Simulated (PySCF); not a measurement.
Species: Zr(C5H4Me)I3, C₆H₇I₃Zr (singlet state).
SMILES: `C[c-]12->[Zr+]345([I])([I])([I])<-[cH]([cH]->3[cH]->41)[cH]->52`

Theory: TDDFT wB97X-D/def2-SVPD, vertical, gas phase, core orbitals frozen in the response, def2 core potentials past Kr in PySCF. Geometry: PBE0-D3(BJ)/def2-SVP; no solvent, vibrations or thermal averaging. Spin–orbit coupling is left out.

```tsv
state	E (eV)	E (hartree)	f	|μ| (D)	main configurations (H = HOMO, L = LUMO)
S1	3.65	0.1341	0.0000	0.05	H-1→L (49%), H→L+1 (39%)
S2	3.78	0.1390	0.0083	0.76	H→L+1 (48%), H-1→L (39%)
S3	3.81	0.1402	0.0088	0.78	H→L (66%), H-1→L+1 (23%)
S4	3.86	0.1419	0.0081	0.74	H-1→L+1 (65%), H→L (22%)
S5	4.01	0.1472	0.011	0.84	H-2→L (35%), H-2→L+1 (27%), H→L+2 (23%)
S6	4.01	0.1474	0.011	0.86	H-2→L+1 (35%), H-2→L (28%), H-1→L+2 (23%)
S7	4.17	0.1532	0.0007	0.21	H-2→L+2 (92%)
S8	4.28	0.1572	0.088	2.33	H→L+2 (59%), H-2→L+1 (22%)
S9	4.29	0.1578	0.101	2.49	H-1→L+2 (61%), H-2→L (23%)
```

Triplets (Tamm–Dancoff): T1 3.51 eV, H-1→L (68%), H→L+1 (16%), H→L (8%); T2 3.53 eV, H→L+1 (62%), H-2→L+1 (13%), H-1→L (13%); T3 3.56 eV, H-2→L (30%), H-1→L+1 (29%), H→L (27%); T4 3.68 eV, H-1→L+1 (57%), H→L (15%), H-2→L (12%).

The lowest singlet comes at 340 nm (352 kJ/mol) in the ultraviolet; it is dark (f under 0.0005); its leading configuration is HOMO-1→LUMO (49%). The strongest level in the table is S9 at 4.29 eV (289 nm, f = 0.101). It is the last of those listed, so stronger ones may follow. S5/S6 lie within about 0.01 eV of each other. For S1 the Löwdin share of zirconium is at most 7% in HOMO-1 and 58% in LUMO (ligand-to-metal charge transfer by this measure); for S9 the Löwdin share of zirconium is at most 7% in HOMO-1 and 67% in LUMO+2 (ligand-to-metal charge transfer by this measure). Of the 9 states listed, 4 reach f = 0.01 and 1 stays under 0.0005. Weighted by f, the mean energy of these states is 4.21 eV. No computed singlet lies in the visible range (380 to 750 nm); the lowest, at 340 nm, stands 0.39 eV above its violet end (3.26 eV). Orbitals of the list HOMO-3 to LUMO+2 that lie within 0.01 eV of each other are written together with a slash and their weights summed (≥ marks a lower bound); for degenerate orbitals outside that list single weights are arbitrary. The window holds the lowest 10 singlets. The highest level found (4.65 eV, f 0.0040 so far) is left out, since the window may have cut off a degenerate partner.

Time and hardware: the TDDFT wB97X-D/def2-SVPD run behind this (17 atoms in its input) needed 11 min (wall time) on one thread of Intel Xeon at 2.5 GHz, with a peak memory of 1.8 GiB. The host was shared with other jobs, which can slow a run.
